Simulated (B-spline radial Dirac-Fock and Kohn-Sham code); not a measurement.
A summary of the ionisation energies of protactinium (Z = 91) against charge, from multi-electron Dirac-Fock with separately optimised hole states, Breit and Lamb-shift corrections added in first order and from the NIST table. The largest relative steps of the computed values, from charge +5 on, come at Pa⁵⁺ (86 electrons left, 42.76 to 75.98 eV); Pa¹³⁺ (78 electrons left, 204.0 to 295.1 eV); Pa⁶³⁺ (28 electrons left, 4453.6 to 7252.8 eV); Pa⁸¹⁺ (10 electrons left, 11836.3 to 25893.0 eV). The median of |NIST − computed| / NIST over the 89 ions is 1.32 %.

| charge | computed (eV) | NIST (eV) |
| --- | --- | --- |
| 0 | 4.49 | 5.89 |
| 6 | 88.90 | 85.1 |
| 12 | 204.0 | 203 |
| 18 | 426.6 | 423 |
| 24 | 726.1 | 720 |
| 30 | 1033.0 | 1060 |
| 36 | 1547.3 | 1520 |
| 42 | 1968.6 | 1980 |
| 48 | 2716.2 | 2696 |
| 54 | 3158.1 | 3193 |
| 60 | 3961.7 | 4161 |
| 66 | 7767.9 | 7690 |
| 72 | 8841.1 | 8960 |
| 78 | 10617.3 | 11290 |
| 84 | 27271.1 | 25970 |
